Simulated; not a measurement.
`C1O[SiH2][SiH2][SiH2]1`, 13 atoms. The species carries charge 0 and has multiplicity 1. All runs use 4 threads of an Intel Xeon Platinum 8375C on a shared host. Correlated methods freeze the cores.

(1) How many basis functions does each run have, and how long does it take? RKS PBE-D4/def2-TZVPP energy and forces; RHF-CCSD(T)/def2-TZVPP energy; RKS PBE0-D4/def2-QZVPP energy; RKS B2PLYP (frozen core)/def2-TZVPP energy; RKS PBE0-D4/def2-SVP energy; RKS SPW92 (LDA)/def2-TZVPP energy; RKS ωB97M-V/def2-SVP energy; RKS PBE0-D4/def2-TZVP relaxation (10 steps); direct RPA on PBE orbitals/def2-TZVPP energy; RHF-CCSD(T)/def2-SVP energy; RKS ωB97M-V/def2-QZVPP energy; RKS PBE0-D4/def2-TZVP frequencies. (An estimate is asked.)

Answers

(1) The program gave: Other jobs shared the machine, so times are rough.

```csv
level,job,functions,wall time,peak host memory (GiB)
RKS PBE0-D4/def2-SVP,energy,122,1.1 s,0.61
RKS SPW92 (LDA)/def2-TZVPP,energy,300,1.5 s,0.5
RKS ωB97M-V/def2-SVP,energy,122,4.2 s,0.61
RKS PBE-D4/def2-TZVPP,energy and forces,300,4.6 s,0.51
RHF-CCSD(T)/def2-SVP,energy,122,5.5 s,0.63
RKS B2PLYP (frozen core)/def2-TZVPP,energy,300,7.5 s,0.95
direct RPA on PBE orbitals/def2-TZVPP,energy,300,8 s,0.86
RKS PBE0-D4/def2-QZVPP,energy,564,11 s,2.8
RKS ωB97M-V/def2-QZVPP,energy,564,25 s,3.1
RKS PBE0-D4/def2-TZVP,relaxation (10 steps),221,47 s,0.72
RHF-CCSD(T)/def2-TZVPP,energy,300,3.1 min,9.2
RKS PBE0-D4/def2-TZVP,frequencies,221,4.6 min,0.79
```
